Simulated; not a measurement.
Program: an electronic-structure code. Geometries: PBE0-D4/def2-TZVP. ΔE: electronic, gas phase. CCSD(T)/CBS is the MP2 limit (def2-TZVPP, def2-QZVPP) plus CCSD(T) − MP2 in def2-TZVPP, frozen cores. Functionals use def2-TZVPP. Elements past krypton have def2 core potentials. For In, Se outer-core shells are correlated without core-valence functions, which leaves a few kJ/mol of doubt a bond. Scalar relativity is left out up to krypton. One conformer a species, not always the lowest.

Reaction (formal exchange of groups at the In–N bond): `C[NH][In]([CH3])[F]` + `C#C[SeH]` → `[CH3][In]([F])[SeH]` + `C#CNC`

Is it downhill or uphill in electronic energy at CCSD(T)/CBS, and by how much? (Estimate.)

The calculation gave: Downhill: ΔE = -23.3 kcal/mol.

What do these levels give: r2SCAN-D4, ωB97M-V, B2PLYP, r2SCAN, r2SCANh, MP2/def2-QZVPP? (An estimate is asked.)

The calculation gave: r2SCAN-D4 -27.6, ωB97M-V -25.9, B2PLYP -25.2, r2SCAN -27.7, r2SCANh -28.2, MP2/def2-QZVPP -22.5 kcal/mol.

Largest T1 diagnostic among the species: 0.014.

From PBE to PBE0 (25 % exact exchange), in def2-TZVPP and without D4, ΔE moves by −1.3 kcal/mol. Leaving LDA and LC-ωPBE aside and taking each functional with its dispersion term where it has one, the values, not all of them listed here, spread over 3.7 kcal/mol, from r2SCAN0-D4 to B2PLYP. LDA lies −2.0 kcal/mol from PBE without D4.

Wall-clock times of runs on species here (5 to 12 atoms): PBE0-D4/def2-TZVPP single point (4 runs), 1.5 to 7 s each on 2 to 4 threads; PBE0-D4/def2-TZVP vibrational analysis (4 runs), 39 s to 2.1 min each on 2 to 4 threads, plus one NVIDIA H100 GPU for one of the runs. The processor was AMD EPYC 7B13 (where recorded). Some hosts and some GPUs were shared, so the times are rough. The program was a development build.
